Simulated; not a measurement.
C4H13OSi2 (SMILES C[Si](C)O[SiH](C)C), doublet, at a GFN2-xTB geometry. Base run: MP2/6-31G*.

Input for the program:
Input:
```yaml
crystal:
  periodic: [false, false, false]
  atoms:
    - {symbol: C, position_ang: [2.54429434, -1.15565672, 0.38551541]}
    - {symbol: Si, position_ang: [1.60568653, 0.50154320, 0.29390979]}
    - {symbol: C, position_ang: [1.73387095, 1.29576066, -1.43611622]}
    - {symbol: O, position_ang: [0.02749470, 0.21813221, 0.61135266]}
    - {symbol: Si, position_ang: [-1.42838258, -0.47349254, 0.40248862]}
    - {symbol: C, position_ang: [-2.73137060, 0.81130966, 0.89853383]}
    - {symbol: C, position_ang: [-1.65077303, -0.99566754, -1.41222267]}
    - {symbol: H, position_ang: [3.60293208, -1.02459373, 0.18627670]}
    - {symbol: H, position_ang: [2.44145708, -1.61798270, 1.36210547]}
    - {symbol: H, position_ang: [2.14578134, -1.85133861, -0.35197875]}
    - {symbol: H, position_ang: [1.16267836, 2.21693490, -1.49629716]}
    - {symbol: H, position_ang: [1.34278761, 0.61356825, -2.18993049]}
    - {symbol: H, position_ang: [2.76356988, 1.52338513, -1.69225210]}
    - {symbol: H, position_ang: [-1.44085649, -1.64656379, 1.28606542]}
    - {symbol: H, position_ang: [-3.73075146, 0.39130508, 0.84458624]}
    - {symbol: H, position_ang: [-2.70420642, 1.68348133, 0.25123265]}
    - {symbol: H, position_ang: [-2.57202969, 1.15494265, 1.91573436]}
    - {symbol: H, position_ang: [-2.61675193, -1.46414242, -1.57349805]}
    - {symbol: H, position_ang: [-1.58480444, -0.14274385, -2.08301828]}
    - {symbol: H, position_ang: [-0.88814898, -1.70849586, -1.71368738]}
basis:
  gaussian:
    orbitals: 6-31G*
magnetization: {spin_polarized: true, initial_magnetization: 1}
correlation: {method: mp2}
```

Each row names what was changed in the base input (with any setting that the change needs).

```csv
change,ΔE vs base (eV),SCF-reference <S^2>
base,0.00,0.752
charge = 1; multiplicity = 1,6.86,0.000
charge = 1; multiplicity = 3,10.48,2.025
charge = -1; multiplicity = 1,0.79,0.000
charge = 0; multiplicity = 6,18.28,8.769
charge = 2; multiplicity = 2,20.89,0.769
charge = 0; multiplicity = 4,9.03,3.761
```

All states are at the same geometry, so the differences are vertical. Another spin state of an ion may lie lower. Anions depend strongly on diffuse functions, and one that lies above the neutral species isn't bound at this level. A row whose <S^2> is well above S(S+1) is a mixture of spin states.
